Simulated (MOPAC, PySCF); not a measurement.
Isomers of C2H5NSi. Gas-phase values, no solvent. One relaxed conformer stands for each flexible species; it need not be the lowest. Strings in code marks are SMILES.

Quantity: vertical ionisation energy (energy after one electron is removed minus that of the parent at the parent's geometry), in eV.

Level 1: M06-2X/def2-TZVP // B3LYP-D3(BJ)/def2-TZVP (PySCF)
Level 2: PBE-D3(BJ)/def2-TZVP // B3LYP-D3(BJ)/def2-TZVP (PySCF)
Level 3: minus the HOMO energy of AM1 // B3LYP-D3(BJ)/def2-TZVP (MOPAC)
Level 4: minus the HOMO energy of HF/STO-3G // B3LYP-D3(BJ)/def2-TZVP (PySCF)

```
species                              level 1  level 2  level 3  level 4
-----------------------------------  -------  -------  -------  -------
`NC#C[SiH3]`                            8.97     8.58     9.17     6.79
`C=N[SiH]=C` (C–N–Si–C torsion 47°)     8.21     8.15     8.65     5.68
`C[SiH]=C=N`                            7.62     7.66     7.70     4.54
```
